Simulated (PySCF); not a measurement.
**Db⁸⁴⁺: ionisation energy**

Db⁸⁴⁺ [Ar] 3d3 (4F) → Db⁸⁵⁺ [Ar] 3d2 (3F), as a difference of total energies. Computed with PySCF 2.14 in an uncontracted even-tempered set (16 s from 32 bohr⁻², ratio 2.5; 13 p from 41 bohr⁻², ratio 2.5; 7 d from 41 bohr⁻², ratio 2.5; 4 f from 150 bohr⁻², ratio 2.7; 3 g from 220 bohr⁻², ratio 2.7), with the spin-free X2C one-electron Hamiltonian (Gaussian nucleus). Correlated levels: outer shells: [Ne] frozen; virtual orbitals above 40 to 60 times the deepest correlated orbital energy dropped. The calculations carry no spin-orbit coupling.

```json
{"method": "UHF", "ionisation energy (eV)": "12055.2"}
{"method": "LDA", "ionisation energy (eV)": "12051.2"}
{"method": "PBE", "ionisation energy (eV)": "12052.3"}
{"method": "PBE0", "ionisation energy (eV)": "12053.5"}
{"method": "r2SCAN", "ionisation energy (eV)": "12056.3"}
{"method": "B97-3", "ionisation energy (eV)": "12053.6"}
{"method": "B2PLYP", "ionisation energy (eV)": "12054.5"}
{"method": "MP2 (outer shells)", "ionisation energy (eV)": "12055.4"}
{"method": "SCS-MP2 (outer shells)", "ionisation energy (eV)": "12055.1"}
```

Spin-orbit coupling is strong in these open shells (close to jj coupling). The scalar numbers leave it out and a first-order estimate fails, so it can dominate the gap to the real levels.

Breit and QED terms and the two-electron picture change are absent.

For comparison: 12250 ± 200 eV (theoretical estimate listed by NIST; NIST Atomic Spectra Database, ionization energies).
